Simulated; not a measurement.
Calculated with an electronic-structure code (gas phase, PBE0-D4/def2-TZVP geometries, no zero-point term in ΔE). CCSD(T)/CBS is the MP2 limit (def2-TZVPP, def2-QZVPP) plus CCSD(T) − MP2 in def2-TZVPP, frozen cores. Functionals use def2-TZVPP. Scalar relativity is left out up to krypton. One conformer a species, not always the lowest.

`[CH3][Zn][CH2]Cl` + `C1[SiH2]S1` → `CC1[SiH2]S1` + `Cl[CH2][ZnH]`  (formal exchange of groups at a C–Zn bond)

(1) Is it downhill or uphill in electronic energy at CCSD(T)/CBS, and by how much? (An estimate is asked.)

(2) What do these levels give: PBE-D4, PBE0-D4, ωB97X-V, PBE, r2SCAN, CCSD/def2-TZVPP? (An estimate is asked.)

Largest T1 diagnostic among the species: 0.014.

Answers

(1) Computed: Uphill: ΔE = +28.0 kJ/mol.

(2) The calculation gave: PBE-D4 24.6, PBE0-D4 23.3, ωB97X-V 23.4, PBE 28.5, r2SCAN 27.0, CCSD/def2-TZVPP 25.5 kJ/mol.

In def2-TZVPP, CCSD(T) changes the Hartree–Fock value by +6.9 kJ/mol (the triples alone add +0.2 kJ/mol) and MP2 changes it by +10.0 kJ/mol. The D4 term adds −6.3 kJ/mol with B3LYP and −3.3 kJ/mol with PBE0; it sums over pairs of atoms, weighted by their polarisabilities, and B3LYP, whose exchange is more repulsive, gets the larger term.

B3LYP here is the variant with VWN-RPA as its local correlation; programs differ in this.

Wall times of runs on species here (6 to 10 atoms): PBE0-D4/def2-TZVPP single point (4 runs), 2.5 to 5.5 s each on 2 to 4 threads; PBE0-D4/def2-TZVP vibrational analysis (3 runs), 59 s to 3.2 min each on 2 threads. They ran on various AMD EPYC and Arm Neoverse processors. The hosts were shared, so the times are rough. The program was a development build.
